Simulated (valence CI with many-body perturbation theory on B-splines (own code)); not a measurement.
## Mt93+: electric-dipole lines

Level of theory: relativistic CI+MBPT: six valence electrons over a frozen Dirac-Fock core [Ne], a basis of 9 s, 9 p, 8 d, 6 f, 3 g, 1 h functions for each j, with the one-electron correlation potential Σ1 (screened to all orders), the two-electron term Σ2, the three-electron term Σ3, Breit, model QED; selected single and double excitations, second order for the rest, scaled by the run's own slope (own B-spline code, finite nucleus).

The last digits are not significant, and no measured levels were compared; by estimate large intervals hold to a few tenths of a per cent, small ones and those within an open d or f shell to about a per cent. Among the levels kept, up to 1500 cm⁻¹ of a level comes from second order outside the variational space, and about a tenth of that is noise between levels of different J, which matters for small intervals.

Lines 1 to 50 of 177 in falling wavelength, among levels below 27334 × 10³ cm⁻¹, chosen from the strongest by gf and those to the six lowest levels. Wavelengths and rates use the calculated energies. Electric multipoles are in the length gauge with retardation, E1 and E2 with the static RPA response of the core. Weak lines are less certain than strong ones. Lines between different terms over intervals too small for the method are left out, as are lines whose strength nearly cancels. The highest levels of a list are the least certain.

Levels are named by their leading jj configuration (3d3/2^4 stands for four electrons in 3d with j = 3/2), which in mixed levels can hold well under half, so a name can repeat and another be missing. Letters in brackets count levels of one name in rising energy.

```tsv
λ vac (Å)	Upper	Lower	A (s⁻¹)	S (a.u.) with core polarisation	S without
49.99	(3s 3p1/2^2 3p3/2^2 3d3/2) J=2 [a]	(3s^2 3p1/2 3p3/2^2 3d3/2) J=2 [c]	1.65e+09	5.10e-04	5.16e-04
48.93	(3s 3p1/2^2 3p3/2^2 3d3/2) J=1 [b]	(3s^2 3p1/2 3p3/2^2 3d3/2) J=1 [d]	2.26e+09	3.93e-04	3.98e-04
46.90	(3s 3p1/2^2 3p3/2^2 3d3/2) J=3	(3s^2 3p1/2 3p3/2^2 3d3/2) J=2 [c]	7.96e+09	2.84e-03	2.87e-03
44.51	(3s 3p1/2^2 3p3/2^2 3d3/2) J=1 [b]	(3s^2 3p1/2 3p3/2^2 3d3/2) J=1 [c]	2.77e+09	3.62e-04	3.66e-04
43.76	(3s 3p1/2^2 3p3/2^2 3d3/2) J=3	(3s^2 3p1/2 3p3/2^2 3d3/2) J=3 [b]	2.38e+09	6.91e-04	6.98e-04
43.31	(3s 3p1/2^2 3p3/2^2 3d3/2) J=2 [b]	(3s^2 3p1/2 3p3/2^2 3d3/2) J=1 [d]	6.44e+09	1.29e-03	1.31e-03
42.97	(3s 3p1/2^2 3p3/2^2 3d3/2) J=4	(3s^2 3p1/2 3p3/2^2 3d3/2) J=3 [b]	2.14e+10	7.53e-03	7.62e-03
42.72	(3s 3p1/2^2 3p3/2^2 3d3/2) J=1 [b]	(3s^2 3p1/2 3p3/2^2 3d3/2) J=2 [c]	2.83e+09	3.27e-04	3.30e-04
41.59	(3s 3p1/2^2 3p3/2^2 3d3/2) J=0	(3s^2 3p1/2 3p3/2^2 3d3/2) J=1 [c]	9.78e+09	3.47e-04	3.51e-04
39.81	(3s 3p1/2^2 3p3/2^2 3d3/2) J=2 [b]	(3s^2 3p1/2 3p3/2^2 3d3/2) J=1 [c]	2.05e+10	3.19e-03	3.23e-03
39.65	(3s^2 3p1/2 3p3/2 3d3/2^2) J=2	(3s^2 3p1/2 3p3/2^2 3d3/2) J=3 [b]	2.20e+09	3.39e-04	3.43e-04
38.68	(3s 3p1/2^2 3p3/2^2 3d3/2) J=2 [c]	(3s^2 3p1/2 3p3/2^2 3d3/2) J=1 [d]	1.67e+10	2.38e-03	2.41e-03
38.37	(3s 3p1/2^2 3p3/2^2 3d3/2) J=2 [b]	(3s^2 3p1/2 3p3/2^2 3d3/2) J=2 [c]	8.32e+09	1.16e-03	1.17e-03
37.87	(3s^2 3p1/2 3p3/2 3d3/2^2) J=3 [a]	(3s^2 3p1/2 3p3/2^2 3d3/2) J=3 [b]	6.75e+09	1.27e-03	1.28e-03
37.74	(3s 3p1/2^2 3p3/2^2 3d3/2) J=2 [a]	(3s^2 3p1/2 3p3/2^2 3d3/2) J=3 [a]	7.10e+09	9.42e-04	9.53e-04
37.50	(3s 3p1/2^2 3p3/2^2 3d3/2) J=1 [a]	(3s^2 3p1/2 3p3/2^2 3d3/2) J=1 [b]	1.99e+10	1.56e-03	1.58e-03
37.44	(3s 3p1/2^2 3p3/2^3) J=2	(3s^2 3p1/2 3p3/2^3) J=2	2.82e+10	3.66e-03	3.70e-03
37.02	(3s^2 3p1/2 3p3/2 3d3/2^2) J=3 [b]	(3s^2 3p1/2 3p3/2^2 3d3/2) J=2 [c]	3.49e+09	6.11e-04	6.17e-04
36.86	(3s 3p1/2^2 3p3/2^2 3d3/2) J=3	(3s^2 3p1/2 3p3/2^2 3d3/2) J=4	5.47e+09	9.46e-04	9.57e-04
36.60	(3s^2 3p1/2 3p3/2 3d3/2^2) J=2	(3s^2 3p1/2 3p3/2^2 3d3/2) J=2 [b]	6.97e+09	8.43e-04	8.52e-04
36.59	(3s 3p1/2^2 3p3/2^2 3d3/2) J=1 [c]	(3s^2 3p1/2 3p3/2^2 3d3/2) J=1 [c]	2.40e+10	1.74e-03	1.76e-03
36.56	(3s 3p1/2^2 3p3/2^2 3d3/2) J=2 [a]	(3s^2 3p1/2 3p3/2^2 3d3/2) J=2 [a]	3.66e+10	4.42e-03	4.47e-03
36.29	(3s 3p1/2^2 3p3/2^2 3d3/2) J=4	(3s^2 3p1/2 3p3/2^2 3d3/2) J=4	3.69e+10	7.83e-03	7.92e-03
36.22	(3s 3p1/2^2 3p3/2^2 3d3/2) J=1 [a]	(3s^2 3p1/2 3p3/2^2 3d3/2) J=0	1.62e+10	1.14e-03	1.15e-03
36.05	(3s 3p1/2^2 3p3/2^3) J=2	(3s^2 3p1/2 3p3/2^3) J=1	4.93e+10	5.70e-03	5.77e-03
35.96	(3s 3p1/2^2 3p3/2^2 3d3/2) J=3	(3s^2 3p1/2 3p3/2^2 3d3/2) J=3 [a]	4.13e+10	6.63e-03	6.71e-03
35.95	(3s 3p1/2^2 3p3/2^2 3d3/2) J=1 [a]	(3s^2 3p1/2 3p3/2^2 3d3/2) J=2 [a]	1.89e+10	1.30e-03	1.32e-03
35.68	(3s^2 3p1/2 3p3/2^2 3d3/2) J=1 [a]	(3s^2 3p1/2 3p3/2^3) J=2	1.95e+10	1.31e-03	1.33e-03
35.42	(3s 3p1/2^2 3p3/2^2 3d3/2) J=4	(3s^2 3p1/2 3p3/2^2 3d3/2) J=3 [a]	2.11e+10	4.16e-03	4.21e-03
35.37	(3s 3p1/2^2 3p3/2^2 3d3/2) J=1 [c]	(3s^2 3p1/2 3p3/2^2 3d3/2) J=2 [c]	1.36e+10	8.89e-04	9.00e-04
35.26	(3s 3p1/2^2 3p3/2^2 3d3/2) J=2 [a]	(3s^2 3p1/2 3p3/2^2 3d3/2) J=1 [a]	4.68e+10	5.06e-03	5.12e-03
35.18	(3s^2 3p1/2 3p3/2 3d3/2^2) J=4	(3s^2 3p1/2 3p3/2^2 3d3/2) J=3 [b]	1.20e+10	2.31e-03	2.34e-03
35.18	(3s^2 3p1/2 3p3/2 3d3/2^2) J=1	(3s^2 3p1/2 3p3/2^2 3d3/2) J=2 [b]	8.92e+10	5.75e-03	5.81e-03
35.08	(3s^2 3p1/2 3p3/2 3d3/2^2) J=3 [a]	(3s^2 3p1/2 3p3/2^2 3d3/2) J=2 [b]	5.56e+09	8.29e-04	8.37e-04
35.04	(3s^2 3p1/2 3p3/2 3d3/2^2) J=3 [b]	(3s^2 3p1/2 3p3/2^2 3d3/2) J=3 [b]	2.54e+10	3.77e-03	3.81e-03
34.88	(3s 3p1/2^2 3p3/2^2 3d3/2) J=3	(3s^2 3p1/2 3p3/2^2 3d3/2) J=2 [a]	3.41e+10	5.00e-03	5.06e-03
34.70	(3s 3p1/2^2 3p3/2^2 3d3/2) J=2 [c]	(3s^2 3p1/2 3p3/2^2 3d3/2) J=2 [c]	3.13e+10	3.22e-03	3.26e-03
34.69	(3s 3p1/2^2 3p3/2^2 3d3/2) J=1 [a]	(3s^2 3p1/2 3p3/2^2 3d3/2) J=1 [a]	1.74e+10	1.08e-03	1.09e-03
34.44	(3s^2 3p1/2 3p3/2^2 3d3/2) J=2 [a]	(3s^2 3p1/2 3p3/2^3) J=2	1.58e+10	1.59e-03	1.61e-03
34.41	(3s^2 3p1/2 3p3/2^2 3d3/2) J=1 [a]	(3s^2 3p1/2 3p3/2^3) J=1	2.20e+10	1.33e-03	1.34e-03
33.78	(3s 3p1/2^2 3p3/2^2 3d3/2) J=1 [b]	(3s^2 3p1/2 3p3/2^2 3d3/2) J=1 [b]	2.81e+10	1.60e-03	1.62e-03
33.68	(3s 3p1/2^2 3p3/2^2 3d3/2) J=2 [b]	(3s^2 3p1/2 3p3/2^2 3d3/2) J=2 [b]	6.31e+10	5.95e-03	6.02e-03
33.46	(3s^2 3p1/2 3p3/2 3d3/2^2) J=2	(3s^2 3p1/2 3p3/2^2 3d3/2) J=1 [b]	7.79e+09	7.20e-04	7.26e-04
33.46	(3s^2 3p1/2 3p3/2^2 3d3/2) J=3 [a]	(3s^2 3p1/2 3p3/2^3) J=2	1.24e+10	1.61e-03	1.62e-03
33.26	(3s^2 3p1/2 3p3/2^2 3d3/2) J=2 [a]	(3s^2 3p1/2 3p3/2^3) J=1	1.25e+10	1.13e-03	1.14e-03
33.22	(3s^2 3p1/2^2 3d3/2 3d5/2) J=2	(3s^2 3p1/2^2 3p3/2 3d5/2) J=1	1.47e+10	1.33e-03	1.34e-03
33.18	(3s 3p1/2^2 3p3/2^2 3d3/2) J=1 [a]	(3s 3p1/2^2 3p3/2^3) J=2	6.79e+10	3.67e-03	3.71e-03
33.16	(3s^2 3p1/2^2 3p3/2 3d3/2) J=1	(3s^2 3p1/2^2 3p3/2^2) J=0	1.69e+10	9.15e-04	9.23e-04
33.13	(3s^2 3p1/2 3p3/2 3d3/2^2) J=2	(3s^2 3p1/2 3p3/2^2 3d3/2) J=3 [a]	6.17e+10	5.54e-03	5.59e-03
33.13	(3s^2 3p1/2 3p3/2^2 3d3/2) J=1 [b]	(3s^2 3p1/2 3p3/2^3) J=2	1.30e+11	7.00e-03	7.08e-03
```

The run behind this took 6.8 min of wall time on one thread of Intel Xeon at 2.3 GHz. The host was shared with other jobs.
